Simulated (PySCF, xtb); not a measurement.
C3H7NOSi, SMILES C1(=NCCO1)[SiH3].

GFN2-xTB (xtb) at its own geometry gives an orbital gap of 4.07 eV and a dipole moment of 1.17 D.

Geometry optimised at r2SCAN-D4/def2-SVP. One conformer was computed; it need not be the lowest.

**Question.** What does PBE/def2-TZVP (PySCF) give? (Estimate from the structure and the level; the computed values follow.)

**Answer.** gap 4.66 eV (levels -5.96 and -1.30 eV), dipole 1.64 D.
